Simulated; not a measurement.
Es+, 98 electrons, occupied as [Rn] 5f11 7s1.

Method: scalar-relativistic Kohn-Sham, PBE, spin-polarised, spherical densities, finite nucleus; open shells are filled with parallel spins first (spin-orbit coupling, left out, can overturn this in heavy ions); Fermi nuclear charge, rms radius 5.85 fm (estimated from 0.836 A^(1/3) + 0.57 fm); computed with a radial shooting solver on a logarithmic mesh with Libxc functionals.

Energy parts (Ry):
part                        energy
total                  -67588.6680
kinetic                 82132.6366
electron-nucleus      -173497.1454
Hartree                 24855.7711
exchange-correlation    -1079.9302

Orbitals (lengths in bohr, moments of r in powers of bohr):
orbital  occ.  eigenvalue (Ry)   <1/r>
1s up       1        -10215.86   140.8
1s down     1        -10215.86   140.8
2s up       1        -1966.419   33.26
2s down     1        -1966.417   33.26
2p up       3        -1588.270   26.56
2p down     3        -1588.268   26.56
3s up       1        -508.2465   12.16
3s down     1        -508.2170   12.16
3p up       3        -405.0125   10.31
3p down     3        -404.9811   10.31
3d up       5        -325.2577   9.474
3d down     5        -325.2328   9.474
4s up       1        -135.1527   5.332
4s down     1        -135.1337   5.331
4p up       3        -101.5253   4.593
4p down     3        -101.5096   4.593
4d up       5        -71.14830   4.144
4d down     5        -71.13069   4.144
4f up       7        -40.23537   3.806
4f down     7        -40.20716   3.806
5s up       1        -31.27486   2.460
5s down     1        -31.18649   2.463
5p up       3        -20.54307   2.093
5p down     3        -20.43003   2.097
5d up       5        -10.21501   1.756
5d down     5        -10.08300   1.759
6s up       1         -4.80499   1.040
6s down     1         -4.68609   1.036
6p up       3         -2.33908  0.7947
6p down     3         -2.24725  0.7897
5f up       7         -0.88410   1.177
5f down     4         -0.75500   1.169
7s up       1         -0.72201  0.3545
7s down     0         -0.64890  0.3550

The highest occupied level is 7s up at -9.823 eV. Spin moment in Bohr magnetons: 4. For comparison, the ionisation energy in NIST's Atomic Spectra Database is 12.2 eV (semi-empirical). In exact Kohn-Sham theory the highest level is minus the ionisation energy, but local and semilocal functionals leave it too shallow, through self-interaction and a potential that decays too fast; potentials with the right tail come closer. The density falls to 0.001 e/bohr^3 at r = 4.37 bohr. The spin density at the nucleus is 293.5 e/bohr^3 (1s 1.0, 2s -1.6, 3s -13.8, 4s 13.1, 5s -46.0, 6s 35.6, 7s 305.2).

Run time: the calculation behind this took 0.48 s (wall time) on one thread (processor not recorded).
